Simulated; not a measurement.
Born–Oppenheimer molecular dynamics of BFH5NO (9 atoms, charge 0, multiplicity 1). It starts at the highest image of a converged band. Of that band: The profile has 2 maxima (images 2, 5) with wells between them (image 4): this band takes more than one step, which may be the mechanism or a detour left from its start path. Neighbouring images differ by up to 2.8 eV, so the band resolves the path poorly. A vibrational analysis at the climbing image gives one clearly imaginary mode, 1377i cm⁻¹: a first-order saddle point.

These are results of an electronic-structure code, RKS BHLYP-D4/6-31G*, not measurements.

- ensemble: NVE (velocity Verlet)
- time step: 0.5 fs
- steps asked: 200
- starting velocities drawn for: 100 K
- seed: 9045

Frames 0.5 fs apart, positions in Å.

Velocities at 10 fs (Å/ps):

```
B -0.57 -7.21 10.18
F 1.38 -1.39 -2.36
O -1.51 1.70 0.15
H 4.44 1.87 1.39
N 0.47 1.06 -1.89
H -8.46 10.81 -3.42
H -7.43 -8.60 -4.74
H 7.79 22.35 -4.21
H 1.07 35.42 -29.82
```

```xyz
9
Properties=species:S:1:pos:R:3 time_fs=10 energy_less_start_eV=-0.175 T=294
B -0.056 0.198 -0.004
F -0.212 0.272 1.636
O 1.161 -0.385 -0.226
H 1.193 -0.747 -1.106
N -1.211 -0.056 -0.792
H -1.423 -1.002 -0.998
H -2.046 0.482 -0.644
H 0.053 1.618 0.071
H 0.041 1.385 0.795
9
Properties=species:S:1:pos:R:3 time_fs=10.5 energy_less_start_eV=-0.220 T=344
B -0.056 0.194 0.002
F -0.211 0.271 1.635
O 1.161 -0.384 -0.226
H 1.195 -0.747 -1.105
N -1.210 -0.055 -0.793
H -1.427 -0.998 -1.000
H -2.050 0.478 -0.646
H 0.057 1.631 0.067
H 0.041 1.403 0.781
9
Properties=species:S:1:pos:R:3 time_fs=11 energy_less_start_eV=-0.282 T=413
B -0.057 0.190 0.008
F -0.211 0.270 1.633
O 1.160 -0.383 -0.226
H 1.198 -0.746 -1.106
N -1.210 -0.054 -0.794
H -1.431 -0.995 -1.002
H -2.053 0.473 -0.648
H 0.062 1.646 0.059
H 0.042 1.423 0.769
9
Properties=species:S:1:pos:R:3 time_fs=11.5 energy_less_start_eV=-0.362 T=501
B -0.057 0.185 0.015
F -0.210 0.269 1.631
O 1.159 -0.382 -0.226
H 1.201 -0.745 -1.107
N -1.210 -0.053 -0.795
H -1.436 -0.993 -1.005
H -2.056 0.468 -0.649
H 0.067 1.664 0.047
H 0.042 1.444 0.760
9
Properties=species:S:1:pos:R:3 time_fs=12 energy_less_start_eV=-0.453 T=600
B -0.057 0.180 0.022
F -0.209 0.268 1.629
O 1.158 -0.381 -0.226
H 1.204 -0.744 -1.108
N -1.210 -0.052 -0.796
H -1.440 -0.994 -1.008
H -2.059 0.464 -0.651
H 0.073 1.684 0.032
H 0.042 1.467 0.752
9
Properties=species:S:1:pos:R:3 time_fs=12.5 energy_less_start_eV=-0.547 T=704
B -0.058 0.175 0.030
F -0.209 0.267 1.627
O 1.157 -0.380 -0.226
H 1.208 -0.743 -1.109
N -1.209 -0.050 -0.797
H -1.444 -0.996 -1.011
H -2.061 0.459 -0.651
H 0.079 1.707 0.014
H 0.042 1.491 0.745
9
Properties=species:S:1:pos:R:3 time_fs=13 energy_less_start_eV=-0.641 T=808
B -0.058 0.169 0.039
F -0.208 0.266 1.624
O 1.156 -0.379 -0.226
H 1.211 -0.742 -1.111
N -1.209 -0.049 -0.798
H -1.448 -0.998 -1.015
H -2.063 0.455 -0.652
H 0.086 1.730 -0.006
H 0.042 1.517 0.737
9
Properties=species:S:1:pos:R:3 time_fs=13.5 energy_less_start_eV=-0.733 T=911
B -0.059 0.163 0.049
F -0.207 0.264 1.621
O 1.155 -0.378 -0.226
H 1.214 -0.740 -1.112
N -1.209 -0.047 -0.799
H -1.450 -1.001 -1.019
H -2.065 0.451 -0.651
H 0.092 1.755 -0.025
H 0.042 1.546 0.728
9
Properties=species:S:1:pos:R:3 time_fs=14 energy_less_start_eV=-0.830 T=1018
B -0.059 0.157 0.060
F -0.207 0.263 1.617
O 1.154 -0.377 -0.226
H 1.218 -0.737 -1.113
N -1.208 -0.045 -0.800
H -1.452 -1.004 -1.022
H -2.067 0.447 -0.650
H 0.099 1.781 -0.043
H 0.043 1.577 0.717
9
Properties=species:S:1:pos:R:3 time_fs=14.5 energy_less_start_eV=-0.937 T=1137
B -0.060 0.150 0.071
F -0.206 0.262 1.613
O 1.153 -0.375 -0.226
H 1.220 -0.734 -1.114
N -1.208 -0.044 -0.800
H -1.453 -1.006 -1.026
H -2.069 0.445 -0.648
H 0.105 1.807 -0.060
H 0.043 1.611 0.703
9
Properties=species:S:1:pos:R:3 time_fs=15 energy_less_start_eV=-1.058 T=1271
B -0.061 0.143 0.083
F -0.205 0.260 1.609
O 1.152 -0.374 -0.226
H 1.223 -0.730 -1.114
N -1.208 -0.042 -0.801
H -1.452 -1.007 -1.030
H -2.070 0.442 -0.645
H 0.112 1.834 -0.074
H 0.044 1.647 0.686
9
Properties=species:S:1:pos:R:3 time_fs=15.5 energy_less_start_eV=-1.193 T=1419
B -0.063 0.135 0.095
F -0.205 0.259 1.604
O 1.151 -0.373 -0.226
H 1.226 -0.726 -1.114
N -1.207 -0.040 -0.802
H -1.450 -1.006 -1.033
H -2.072 0.441 -0.642
H 0.119 1.861 -0.086
H 0.046 1.686 0.665
```

Of the whole run (100 fs, mean temperature of the second half 2361 K): The conserved energy stayed within 0.33 meV per atom of its start (net change -0.15 meV per atom), so the integration is sound. The kinetic energy rose, since the run started high on the potential surface and went downhill. It ends in pieces (BFH3NO + H2), so much of that is their flight and rotation, not heat. A run of 0.1 ps of so small a system gives no equilibrium averages. The orbitals stay closed-shell, which can raise the energy where a bond breaks towards radicals; this wasn't checked here.

Time of the run: 7.9 min on 1 thread of Arm Neoverse V1 (shared host), peak memory 0.12 GiB.
